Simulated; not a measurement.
Worked example: the barrier

An elementary step of CH6AlClO, closed shell (CH₄AlClO ([CH3][Al]([OH])[Cl]) + H₂ → CH₅AlO ([CH3][AlH][OH]) + HCl; bonds formed: Al1–H6, Cl2–H5; bonds broken: Al1–Cl2, H5–H6). “Start” is the structure reached by relaxing down from the saddle towards the reactants; PBE0-D4/def2-TZVP structures. The saddle:

Al1  (-0.369, -0.144, 0.254)
Cl2  (1.874, -0.503, 1.543)
C3  (0.155, 0.575, -1.464)
O4  (-1.404, 0.717, 1.284)
H5  (0.958, -1.451, 1.166)
H6  (-0.261, -1.764, 0.535)
H7  (1.000, 0.028, -1.890)
H8  (0.440, 1.626, -1.373)
H9  (-0.672, 0.521, -2.179)
H10  (-1.722, 0.397, 2.125)
(Å)

Basis: def2-TZVPP and def2-QZVPP; cores frozen in the correlated methods.

Energies in eV:

| quantity | saddle | start |
| --- | --- | --- |
| Hartree–Fock, triple zeta (X = 3) | -22252.42719 | -22254.33655 |
| Hartree–Fock, quadruple zeta (X = 4) | -22253.13704 | -22255.04979 |
| MP2 correlation, X = 3 | -19.80006 | -19.55820 |
| MP2 correlation, X = 4 | -21.38441 | -21.16473 |
| CCSD(T) correlation, X = 3 | -21.75574 | -21.46618 |

Question: Work out the barrier at the basis limit: extrapolate Hartree–Fock as E(X) = E∞ + A exp(−7.88 √X) and the MP2 correlation as E(X) = E∞ + B X^−2.97 (the exponents that Neese and Valeev fitted for def2-TZVPP and QZVPP), then add CCSD(T) − MP2 in triple zeta.

Answer: Each step is linear, so take the differences first (saddle − start): Hartree–Fock 1.90936 (X = 3) and 1.91275 (X = 4); MP2 correlation -0.24186 and -0.21968; CCSD(T) correlation -0.28956.
Two points give E∞ = E(4) + w [E(4) − E(3)], with w = 1/(exp(7.88 (2 − √3)) − 1) = 0.1377 for Hartree–Fock and w = 1/((4/3)^2.97 − 1) = 0.7407 for the correlation.
Hartree–Fock: 1.91275 + 0.1377 × 0.00339 = 1.9132 eV.
MP2 correlation: -0.21968 + 0.7407 × 0.02218 = -0.2033 eV.
CCSD(T) − MP2: -0.28956 − (-0.24186) = -0.0477 eV.
Sum: 1.9132 + (-0.2033) + (-0.0477) = 1.6622 eV, or 38.33 kcal/mol. Plain CCSD(T) in triple zeta gives 1.6198 eV, so the larger basis shifts the result by 0.0424 eV.

No T1 diagnostic of these runs exceeds 0.011.

Labels in which every atom is bracketed show which atoms are joined, not bond orders.

For scale, one of the runs: CCSD(T)/def2-TZVPP, 230 basis functions, launched by `dft run in.yaml --threads 4 --pin off --events-out ev --progress --plain --max-ram 9574MiB`. Hardware: 4 CPU threads of an Arm Neoverse V1, shared host. Wall time 79 s; peak host memory 3.8 GiB.
